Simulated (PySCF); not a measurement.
Spectroscopy problems

- geometry: PBE0-D3(BJ)/def2-SVP
- J couplings at B3LYP/pcJ-1 (spin–dipole term left out of most H,H and C,H couplings)
- PBE0/pcSseg-1 with gauge-including orbitals
- program: PySCF
- no relativistic terms, in vacuum, rapidly exchanging positions averaged, single conformer

Scale: $^{1}$H and $^{13}$C against TMS (reference shieldings calculated alike). Multiplet labels drop J under 1 Hz and among equivalent protons, and merge close values. Unscaled 3J(H,H) run several per cent high. Shifts are as computed. Against solution values, carbons near 30 ppm lie about +2 ppm off and those near 130 ppm about +4 ppm. Of 246 compounds with measured shifts, 49 miss one by over three times the rms of a fit or turn the order of signals round; such compounds aren't used in these exercises. OH and NH positions are gas-phase values without hydrogen bonding to other molecules.

**Question.** C5H6N2. $^{1}$H NMR (400 MHz, computed): δ 8.11 (d, J = 3.0 Hz, 1H), 8.09 (dd, J = 5.2, 1.2 Hz, 1H), 6.96 (dd, J = 8.9, 5.2 Hz, 1H), 6.73 (ddd, J = 8.9, 3.0, 1.2 Hz, 1H), 3.00 (br s, 2H). $^{13}$C{$^{1}$H} NMR (computed): δ 146.2 (C), 143.8 (CH), 139.6 (CH), 128.6 (CH), 122.0 (CH). Identify the compound.

**Answer.** SMILES Nc1cccnc1. Rings plus π bonds: 4 (1 ring in the answer). 5 carbon signals for 5 carbons: no two carbons are equivalent. Carbon types of the structure: 1 × C, 4 × CH, leaving 2 H on heteroatoms. δC 146.2: aromatic carbon bearing nitrogen; the electronegative substituent deshields the carbon that carries it. δC 143.8, 139.6: aromatic CH next to a ring nitrogen. δC 128.6, 122.0: aromatic CH. δH 3.00: hydrogen on an aniline-type nitrogen; exchangeable, gas-phase position. The protons at 6.73 and 6.96 share a coupling of 8.9 Hz (vicinal, an ortho-type coupling). The protons at 6.96 and 8.09 share a coupling of 5.2 Hz (vicinal, an ortho-type coupling).

This is the structure that produced the data.

**Question.** C4H8. $^{1}$H NMR (400 MHz, computed): δ 1.91 (s, 8H). $^{13}$C{$^{1}$H} NMR (computed): δ 24.1 (CH2). Give a structure.

**Answer.** SMILES C1CCC1. The formula gives 1 degree of unsaturation (1 ring in the answer). 1 carbon signal for 4 carbons: some carbons are equivalent by symmetry or fast rotation. Carbon types of the structure: 4 × CH2, which accounts for all hydrogens. δC 24.1: sp3 CH2 in a ring; aliphatic region, no heteroatom directly attached. δH 1.91: hydrogen on an sp3 CH2 in a ring; far from electronegative atoms and π systems.

Wall time of the runs with 12 to 13 atoms in the input: PBE0/pcSseg-1 NMR shielding (2 runs), 6.9 to 16 s each; B3LYP/pcJ-1 indirect spin-spin coupling (2 runs), 8.4 to 29 s each. They ran on one thread (processor not recorded). Each time covers all that its run computed.
